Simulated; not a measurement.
Geometry optimisation, RKS PBE/6-31G*.

The input (input.yaml):

```yaml
crystal:
  periodic: [false, false, false]
  atoms:
    - { symbol: Si, position_ang: [0.173348, 1.012396, 0.857739] }
    - { symbol: H, position_ang: [1.269129, -1.195018, -0.308955] }
    - { symbol: O, position_ang: [-0.061203, 0.960275, -0.761346] }
    - { symbol: Si, position_ang: [-0.863599, 1.461152, -2.137743] }
    - { symbol: H, position_ang: [1.609299, 0.765289, 1.168777] }
    - { symbol: H, position_ang: [-0.314053, 2.318507, 1.401609] }
    - { symbol: H, position_ang: [-0.267895, -2.27773, 1.755825] }
    - { symbol: F, position_ang: [-0.726181, -0.153413, 1.618263] }
    - { symbol: H, position_ang: [1.152853, -1.778072, 0.051882] }
    - { symbol: O, position_ang: [0.289083, -3.077507, 1.704159] }
    - { symbol: H, position_ang: [-1.915057, 2.479873, -1.803225] }
    - { symbol: H, position_ang: [0.13615, 2.071933, -3.071871] }
    - { symbol: H, position_ang: [-1.508337, 0.277515, -2.788802] }
    - { symbol: H, position_ang: [1.026363, -2.865101, 2.313588] }
basis:
  gaussian: { orbitals: "6-31G*" }
hamiltonian:
  xc: pbe
relax:
  f_tol: 0.03
  max_steps: 50
```

Launched with:

```bash
$ dft run input.yaml --threads 2 --pin off --max-ram 3072MiB --backend cpu --events-out ev --progress --plain --runs-dir out
```

Q: Where does it end, and by what steps?

A: The run ended unconverged. The force dipped under the threshold on the way, but the program's further checks kept it going. After 49 steps the energy has fallen by 0.210 eV; H13 moved furthest, 1.57 Å.

```csv
step,energy less start (eV),largest force component (eV/Å),accepted
0,0.0000,2.060,yes
2,-0.1392,0.209,yes
4,-0.1597,0.269,yes
6,-0.1675,0.174,yes
8,-0.1730,0.292,yes
10,-0.1802,0.060,yes
12,-0.1857,0.313,yes
14,-0.1904,0.090,yes
16,-0.1926,0.105,yes
18,-0.1937,0.085,yes
20,-0.1945,0.026,yes
22,-0.1952,0.032,yes
24,-0.1961,0.033,yes
26,-0.1971,0.063,yes
28,-0.1981,0.056,yes
30,-0.1987,0.045,yes
32,-0.1996,0.049,yes
34,-0.2007,0.077,yes
36,-0.2019,0.078,yes
38,-0.2039,0.070,yes
40,-0.2048,0.058,yes
42,-0.2059,0.113,yes
44,-0.2068,0.130,yes
46,-0.2079,0.139,yes
48,-0.2089,0.165,yes
49,-0.2097,0.171,yes
```

```xyz
14
Properties=species:S:1:pos:R:3
Si 0.191 1.315 1.257
H 2.405 -1.993 -0.954
O 0.017 1.584 -0.359
Si -0.780 0.950 -1.700
H 1.424 0.523 1.554
H 0.182 2.631 1.964
H -0.887 -1.392 1.222
F -1.096 0.469 1.828
H 1.714 -1.962 -0.653
O -0.370 -2.069 0.732
H -2.225 1.365 -1.667
H -0.124 1.539 -2.911
H -0.693 -0.545 -1.731
H 0.242 -2.415 1.416
```

Time of the run: 110 s on 2 threads of Arm Neoverse V2 (shared host), peak memory 0.14 GiB.
